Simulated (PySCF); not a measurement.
# Electron correlation in Bh⁸⁹⁺ (bohrium, charge +89)

Starting occupation: [Ar]. Computed with PySCF 2.14 in an uncontracted even-tempered set (17 s from 41 bohr⁻², ratio 2.4; 15 p from 53 bohr⁻², ratio 2.4; 4 d from 180 bohr⁻², ratio 2.6; 4 f from 280 bohr⁻², ratio 2.6), with X2C-1e with screened-nucleus spin-orbit coupling, Gaussian nucleus. Frozen: 1s2; 16 electrons correlated; the 44 highest virtual spinors left out.

MP2 pair energies summed by pair of shells (mhartree):

```csv
pair,energy,share (%)
3p3/2-3p3/2,-102.08,12.5
3p1/2-3p3/2,-100.72,12.3
2p1/2-2p3/2,-90.54,11.1
2p3/2-2p3/2,-89.80,11.0
2p3/2-3p3/2,-62.78,7.7
2p3/2-3p1/2,-47.28,5.8
2p3/2-2s1/2,-43.91,5.4
3p1/2-3p1/2,-30.92,3.8
3p3/2-3s1/2,-30.56,3.7
2p1/2-2s1/2,-29.39,3.6
2p1/2-3p3/2,-27.00,3.3
2p1/2-2p1/2,-25.10,3.1
2p3/2-3s1/2,-23.47,2.9
3p1/2-3s1/2,-20.05,2.4
2s1/2-2s1/2,-16.35,2.0
2p1/2-3p1/2,-15.96,1.9
2s1/2-3p3/2,-15.13,1.8
2s1/2-3p1/2,-13.41,1.6
3s1/2-3s1/2,-13.14,1.6
2p1/2-3s1/2,-11.07,1.4
2s1/2-3s1/2,-10.52,1.3
```

Total MP2 correlation energy: -819.17 mhartree.

At this charge the one-electron X2C treatment keeps the bare 1/r₁₂, with no two-electron picture change or Breit term. The effect here is smaller than on the frozen 1s shell.
